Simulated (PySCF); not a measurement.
Order these species by their calculated properties.

Species are written as SMILES; each is one conformer at its optimised geometry, gas phase, non-relativistic unless stated. Electronic properties by PySCF.

The conformers computed, where there is a choice (atom-mapped SMILES and torsion angles):
- `[CH3:1][NH:2][Si@@H:3]([SiH3:4])[GeH3:5]`: C1–N2–Si3–Si4 68°
- `[CH3:1][CH2:2][AsH:3][SiH2:4][NH2:5]`: C1–C2–As3–Si4 -50°, C2–As3–Si4–N5 -169°, H–N5–Si4–As3 46°, H–N5–Si4–As3 -169°
- `[CH3:1][CH2:2][CH2:3][Br:4]`: C1–C2–C3–Br4 180°
- `[CH3:1][C:2]([CH3:3])([C:4]#[N:5])[CH2:6][CH:7]([Cl:8])[Cl:9]`: C1–C2–C6–C7 -68°, C2–C6–C7–Cl8 -162°
- `[CH3:1][S:2][SiH2:3][C:4]#[C:5][SiH3:6]`: C1–S2–Si3–C4 57°
- `[CH3:1][CH2:2][CH2:3][CH2:4][Br:5]`: C1–C2–C3–C4 -178°, C2–C3–C4–Br5 -179°
- `[CH3:1][P:2]([c:3]1[cH:4][cH:5][cH:6][cH:7][cH:8]1)[c:9]1[cH:10][cH:11][cH:12][cH:13][cH:14]1`: C1–P2–C3–C4 162°, C1–P2–C9–C10 -67°

The conformers of `COC1CCCC1` aren't listed.

**Question.** Rank by smallest rotational constant, highest first (PBE0-D3(BJ)/def2-SVP).
A. `CN[Si@@H]([SiH3])[GeH3]`
B. `N#CC=C(F)F`
C. `CC[AsH][SiH2]N`
D. `CB(C)F`
E. `CCCBr`
F. `Cl[Si](Cl)(Br)Br`

**Answer.** D (4.231 GHz), B (1.830 GHz), E (1.586 GHz), C (1.147 GHz), A (0.736 GHz), F (0.626 GHz).

**Question.** Rank by lowest triplet excitation (Tamm–Dancoff), highest first (TDA B3LYP/def2-SVPD at PBE0-D3(BJ)/def2-SVP geometries).
A. `COC1CCCC1`
B. `N#CC=C(F)F`
C. `Cl[Si](Cl)(Br)Br`
D. `CB(C)F`
E. `CC(C)(C#N)CC(Cl)Cl`

**Answer.** A (6.48 eV), D (6.23 eV), E (6.11 eV), C (5.39 eV), B (3.88 eV).

**Question.** Rank by electronic spatial extent ⟨r²⟩ about the centre of nuclear charge, lowest first (B3LYP/def2-SVPD at PBE0-D3(BJ)/def2-SVP geometries).
A. `Cl[Si](Cl)(Br)Br`
B. `CC[AsH][SiH2]N`
C. `CCCBr`
D. `CS[SiH2]C#C[SiH3]`
E. `CC(C)(C#N)CC(Cl)Cl`

**Answer.** C (738 bohr²), B (1060 bohr²), A (1807 bohr²), D (1832 bohr²), E (1859 bohr²).

**Question.** Rank by vertical ionisation energy, highest first (ΔSCF B3LYP/def2-SVPD at PBE0-D3(BJ)/def2-SVP geometries).
A. `CCCBr`
B. `Cl[Si](Cl)(Br)Br`
C. `CC(C)(C#N)CC(Cl)Cl`
D. `CCCCBr`
E. `COC1CCCC1`

**Answer.** B (10.74 eV), C (10.58 eV), A (10.28 eV), D (10.12 eV), E (9.30 eV).

**Question.** Rank by HOMO–LUMO gap, highest first (B3LYP/def2-SVPD at PBE0-D3(BJ)/def2-SVP geometries).
A. `Cl[Si](Cl)(Br)Br`
B. `ClC(CC(C)(C#N)C)Cl`
C. `CS[SiH2]C#C[SiH3]`
D. `CP(C1=CC=CC=C1)C1=CC=CC=C1`
E. `C(Br)CC`
F. `N#CC=C(F)F`

**Answer.** B (7.94 eV), E (7.19 eV), A (6.78 eV), F (6.33 eV), C (5.64 eV), D (5.18 eV).

**Question.** Rank by HOMO energy, lowest first (B3LYP/def2-SVPD at PBE0-D3(BJ)/def2-SVP geometries).
A. `CP(c1ccccc1)c1ccccc1`
B. `Cl[Si](Cl)(Br)Br`
C. `CC[AsH][SiH2]N`
D. `N#CC=C(F)F`
E. `CS[SiH2]C#C[SiH3]`
F. `CCCBr`

**Answer.** B (-8.62 eV), D (-8.17 eV), F (-7.59 eV), E (-6.82 eV), C (-6.53 eV), A (-6.07 eV).

**Question.** By how much do the two ends of that ranking differ?

**Answer.** By 2.55 eV, between `CP(c1ccccc1)c1ccccc1` and `Cl[Si](Cl)(Br)Br`.

Wall time of the runs: PBE0-D3(BJ)/def2-SVP geometry optimisation (6 runs, 5 to 16 atoms), 10 s to 2.8 min each; TDDFT B3LYP/def2-SVPD (10 runs, 5 to 27 atoms), 8.7 s to 14 min each. They ran on one thread of Arm Neoverse N1 or Arm Neoverse V2 (where recorded). The times give a sense of scale, and aren't a controlled comparison. Some hosts were shared with other jobs, which can slow a run.
